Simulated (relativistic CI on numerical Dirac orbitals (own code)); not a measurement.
Method of calculation: Dirac equation for one electron, model QED (radiative potential, 1s self-energy scaled to tabulated hydrogen-like ionisation energies) (own radial code, finite nucleus).

The strongest absorption lines from the ground level of an ion, among the configurations computed and to levels below about 157000 eV (vacuum wavelength in Å, gf): 0.0790 (0.0069), 0.0799 (0.012), 0.0816 (0.026), 0.0821 (0.01), 0.0855 (0.068), 0.0868 (0.031), 0.0987 (0.31), 0.1045 (0.22).

(1) Which ion is it?
A. Lv¹¹⁵⁺
B. Hs¹⁰⁷⁺
C. Fm⁹⁷⁺
D. Fm⁹⁹⁺

Answers

(1) D. Fm⁹⁹⁺ has 1 electrons and the ground level 1s ²S1/2; the strongest line goes to 2p ²P°3/2. The pattern of lines fixes the number of electrons, and along that sequence the line energies rise steadily with the charge (about as its square where n changes within one kind of shell, about linearly where n is kept but much faster in heavy ions where fine structure, which grows about as Z⁴, sets the gap, and irregularly where shells cross), which fixes Z. Configurations outside the model, such as inner-shell arrays, can give stronger lines.

A run of the calculation behind this took 1.8 s of wall time on one thread (processor not recorded).
